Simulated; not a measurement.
Results of a calculation; reference values are marked as such.
The technetium ion Tc3+, configuration [Kr] 4d3 5d1 (not the ground configuration).

Code: a radial shooting solver on a logarithmic mesh with Libxc functionals. Model: scalar-relativistic Kohn-Sham, LDA (Slater exchange, VWN5 correlation), spin-polarised, spherical densities, point nucleus; open shells are filled with parallel spins first (spin-orbit coupling, left out, can overturn this in heavy ions).

Energy parts (eV):
total: -116424.989
kinetic: 120188.565
electron-nucleus: -279179.461
Hartree: 45903.655
exchange-correlation: -3337.748

Orbitals (lengths in bohr, moments of r in powers of bohr; r(max) is where P^2 peaks):
[
 {"orbital": "1s up", "occ.": "1", "eigenvalue (eV)": "-20879.91", "r(max)": "0.02231", "<r^4>": "6.543e-06"},
 {"orbital": "1s down", "occ.": "1", "eigenvalue (eV)": "-20879.90", "r(max)": "0.02231", "<r^4>": "6.542e-06"},
 {"orbital": "2s up", "occ.": "1", "eigenvalue (eV)": "-3013.993", "r(max)": "0.1263", "<r^4>": "0.001202"},
 {"orbital": "2s down", "occ.": "1", "eigenvalue (eV)": "-3013.490", "r(max)": "0.1263", "<r^4>": "0.001202"},
 {"orbital": "2p up", "occ.": "3", "eigenvalue (eV)": "-2703.562", "r(max)": "0.1009", "<r^4>": "0.0008595"},
 {"orbital": "2p down", "occ.": "3", "eigenvalue (eV)": "-2703.169", "r(max)": "0.1009", "<r^4>": "0.0008593"},
 {"orbital": "3s up", "occ.": "1", "eigenvalue (eV)": "-556.9725", "r(max)": "0.3727", "<r^4>": "0.06082"},
 {"orbital": "3s down", "occ.": "1", "eigenvalue (eV)": "-556.6129", "r(max)": "0.3728", "<r^4>": "0.06070"},
 {"orbital": "3p up", "occ.": "3", "eigenvalue (eV)": "-455.1120", "r(max)": "0.3658", "<r^4>": "0.06652"},
 {"orbital": "3p down", "occ.": "3", "eigenvalue (eV)": "-454.7197", "r(max)": "0.3659", "<r^4>": "0.06633"},
 {"orbital": "3d up", "occ.": "5", "eigenvalue (eV)": "-289.8095", "r(max)": "0.3107", "<r^4>": "0.07033"},
 {"orbital": "3d down", "occ.": "5", "eigenvalue (eV)": "-289.2834", "r(max)": "0.3108", "<r^4>": "0.06993"},
 {"orbital": "4s up", "occ.": "1", "eigenvalue (eV)": "-112.3773", "r(max)": "0.9447", "<r^4>": "2.270"},
 {"orbital": "4s down", "occ.": "1", "eigenvalue (eV)": "-110.0370", "r(max)": "0.9419", "<r^4>": "2.249"},
 {"orbital": "4p up", "occ.": "3", "eigenvalue (eV)": "-83.8934", "r(max)": "1.014", "<r^4>": "3.430"},
 {"orbital": "4p down", "occ.": "3", "eigenvalue (eV)": "-81.4363", "r(max)": "1.011", "<r^4>": "3.412"},
 {"orbital": "4d up", "occ.": "3", "eigenvalue (eV)": "-42.7785", "r(max)": "1.212", "<r^4>": "10.33"},
 {"orbital": "4d down", "occ.": "0", "eigenvalue (eV)": "-40.2402", "r(max)": "1.208", "<r^4>": "10.64"},
 {"orbital": "5d up", "occ.": "1", "eigenvalue (eV)": "-16.1106", "r(max)": "3.599", "<r^4>": "392.8"},
 {"orbital": "5d down", "occ.": "0", "eigenvalue (eV)": "-14.7835", "r(max)": "3.698", "<r^4>": "465.2"}
]

The highest occupied level is 5d up at -16.111 eV. The configuration is held as typed, so some empty levels lie below it. Summed over all electrons, <r^2> = 39.09 bohr^2, which gives a Langevin (diamagnetic) susceptibility term of -31 x 10^-6 cm^3/mol. Spin moment in Bohr magnetons: 4. The density falls to 0.001 e/bohr^3 at r = 4.54 bohr.

The run behind this needed 0.26 s (wall time) on one thread (processor not recorded).
